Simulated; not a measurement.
Input (MP2/6-31G* with LANL2DZ past Ar): The .json file joins the Basis Set Exchange's 6-31G* for atoms up to Ar and LANL2DZ past it.

Input:
```yaml
crystal:
  periodic: [false, false, false]
  atoms:
    - {symbol: K, position_ang: [-0.00000000, -0.00000000, -1.27568700]}
    - {symbol: Cl, position_ang: [0.00000000, 0.00000000, 1.42576800]}
basis:
  gaussian:
    orbitals: 6-31Gs+LANL2DZ.json
magnetization: {spin_polarized: false}
correlation: {method: mp2, electrons: outside_noble_gas}
relax: {f_tol: 0.003, max_steps: 120}
```

From the output:

```
densities: 0.05 GiB planned
second order -3.48361052 eV of doubles, -0.00000000 eV of singles
the calculation of the forces begins
relax step   3: F+E_penalty+E_count = -13266.52781202 eV  Δ(F+E_penalty+E_count) = -1.375e-3 eV  max|allowed force component| = 2.368e-2 eV/Å  Δτ_max = 0.0100 Å  (33 SCF iters, accepted)
these checks for a lower state are left out or cut short: starts, cluster_reference, orbital_swaps, neighbouring_geometries, increment
integrals: 0.00 GiB planned
375 factors; integrals over basis functions are off by at most 1.6e-4 eV
mean field: 0.05 GiB planned
mean field -13263.04415386 eV, -487.4078826400 hartree, gradient 1.6e-6 eV, S^2 0.000000; 0 other end points of the search recorded, 0 dependent functions left out
9 core orbitals not correlated
reference -13263.04415386 eV, -487.4078826400 hartree; 4, 4 occupied and 18, 18 virtual orbitals, 375 factors
densities: 0.05 GiB planned
second order -3.48372274 eV of doubles, -0.00000000 eV of singles
the calculation of the forces begins
relax step   4: F+E_penalty+E_count = -13266.52787660 eV  Δ(F+E_penalty+E_count) = -6.458e-5 eV  max|allowed force component| = 2.569e-4 eV/Å  Δτ_max = 0.0028 Å  (26 SCF iters, accepted)
these checks for a lower state are left out or cut short: cluster_reference
integrals: 0.00 GiB planned
375 factors; integrals over basis functions are off by at most 1.6e-4 eV
mean field: 0.05 GiB planned
mean field -13263.04415386 eV, -487.4078826400 hartree, gradient 1.6e-6 eV, S^2 0.000000; 1 other end points of the search recorded, 0 dependent functions left out
9 core orbitals not correlated
reference -13263.04415386 eV, -487.4078826400 hartree; 4, 4 occupied and 18, 18 virtual orbitals, 375 factors
densities: 0.05 GiB planned
second order -3.48372274 eV of doubles, -0.00000000 eV of singles
the calculation of the forces begins
Total energy: -13266.52787660 eV, -487.5359070894 hartree
Atom 0 at    -0.000000     0.000000    -1.338838 Å, force    -0.000000    -0.000000     0.000257 eV/Å
Atom 1 at     0.000000    -0.000000     1.488919 Å, force     0.000000    -0.000000    -0.000257 eV/Å
Dipole moment:    -0.000000     0.000000    -2.565837 e Å
Checks for a lower state left out: cluster_reference
```

The geometry given is a B3LYP-D3(BJ)/def2-TZVP minimum.
